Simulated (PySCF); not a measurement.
All of these have the formula C5H7F3O. Theory: PySCF, TDDFT B3LYP/def2-SVPD, vertical, gas phase, core orbitals frozen in the response. Geometries: GFN2-xTB; one conformer of each isolated species. Triplets are in the Tamm–Dancoff approximation.

**Question.** Rank by computed HOMO–LUMO gap, highest first.
A. `COCCC(F)=C(F)F`
B. `FC(F)[C@@H]1CO[C@H](F)C1`
C. `C=CCOC(F)(F)CF`
D. `O([C@@H]1[C@@H]([C@H]1F)C)C(F)F`
E. `C[C@@H]1COC(F)(F)[C@H]1F`

**Answer.** E (8.97 eV), B (8.63 eV), D (8.21 eV), C (7.37 eV), A (7.12 eV).

```
                        SMILES  gap (eV)  T1 (eV)  LUMO (eV)  S1 (eV)  f (S1)  α (au)  S1 mainly
      C[C@@H]1COC(F)(F)[C@H]1F      8.97     7.88       0.11     8.03   0.006    63.6  H→L (88%)
      FC(F)[C@@H]1CO[C@H](F)C1      8.63     7.55       0.16     7.66   0.001    63.1  H→L (98%)
C[C@@H]1[C@@H](F)[C@@H]1OC(F)F      8.21     6.91       0.24     7.16   0.003    65.5  H→L (94%)
                C=CCOC(F)(F)CF      7.37     4.53      -0.55     7.23   0.207    69.7  H→L (66%)
                COCCC(F)=C(F)F      7.12     4.55       0.11     6.26   0.012    69.9  H→L (56%)
```

H and L stand for HOMO and LUMO.

- `C[C@@H]1COC(F)(F)[C@H]1F`: Löwdin shares by element: HOMO oxygen 53%, carbon 13% or more, hydrogen 8% or more, fluorine 6% or more (atoms not listed hold the other 19%); LUMO carbon 32% or more, hydrogen 20% or more (atoms not listed hold the other 48%).
- `FC(F)[C@@H]1CO[C@H](F)C1`: Löwdin shares by element: HOMO oxygen 54%, carbon 13% or more, fluorine 7% or more, hydrogen 7% or more (atoms not listed hold the other 19%); LUMO hydrogen 25% or more, carbon 23% or more (atoms not listed hold the other 52%).
- `C[C@@H]1[C@@H](F)[C@@H]1OC(F)F`: Löwdin shares by element: HOMO carbon 39% or more, oxygen 18%, fluorine 16% or more (atoms not listed hold the other 27%); LUMO hydrogen 23% or more, carbon 22% or more (atoms not listed hold the other 55%).
- `C=CCOC(F)(F)CF`: Löwdin shares by element: HOMO carbon 80% or more (atoms not listed hold the other 20%); LUMO carbon 75% or more, hydrogen 6% or more (atoms not listed hold the other 18%).
- `COCCC(F)=C(F)F`: Löwdin shares by element: HOMO carbon 55% or more, fluorine 22% or more (atoms not listed hold the other 23%); LUMO carbon 46% or more (atoms not listed hold the other 54%).

Without π bonds the low states are Rydberg-like; a valence basis with one diffuse set may place them up to an eV too high.

Cost: 5 timed runs behind this (TDDFT B3LYP/def2-SVPD; inputs of 16 atoms) took 1.8 to 1.9 min of wall time each (median 1.9 min), on one thread of Arm Neoverse N1 (where recorded). Some hosts were shared with other jobs, which can slow a run.
